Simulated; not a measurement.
Input (CCSD(T)/def2-SVPD):

Input:
```yaml
crystal:
  periodic: [false, false, false]
  atoms:
    - {symbol: I, position_ang: [-0.00000000, -0.00000000, -1.30342046]}
    - {symbol: I, position_ang: [0.00000000, 0.00000000, 1.30342046]}
basis:
  gaussian:
    orbitals: def2-SVPD
total_charge: 1
magnetization: {spin_polarized: true, initial_magnetization: 1}
correlation: {method: ccsd_t, electrons: outside_noble_gas}
output: {forces: true}
```

End of the output:

```
cycle   4  -5.88140789 eV  change    5.4e-4 eV  update   2.0e-3
cycle   5  -5.88113386 eV  change    2.7e-4 eV  update   6.0e-4
cycle   6  -5.88113886 eV  change   -5.0e-6 eV  update   1.9e-4
cycle   7  -5.88118059 eV  change   -4.2e-5 eV  update   6.6e-5
cycle   8  -5.88118762 eV  change   -7.0e-6 eV  update   2.1e-5
cycle   9  -5.88118521 eV  change    2.4e-6 eV  update   7.2e-6
cycle  10  -5.88118537 eV  change   -1.6e-7 eV  update   2.3e-6
cycle  11  -5.88118529 eV  change    7.5e-8 eV  update   7.6e-7
perturbative correction -0.21911950 eV, -0.0080524930 hartree
WARN: these amplitudes may be one of several solutions (largest doubles amplitude 0.10, level shift 0.10 eV)
the calculation of the forces begins
Total energy: -16141.88700483 eV, -593.2034060634 hartree
Atom 0 at    -0.000000    -0.000000    -1.303420 Å, force    -0.000000     0.000000    -0.654363 eV/Å
Atom 1 at     0.000000     0.000000     1.303420 Å, force     0.000000    -0.000000     0.654363 eV/Å
Dipole moment:    -0.000000    -0.000000     0.000000 e Å
```

The program attaches cautions to this result: other roots.
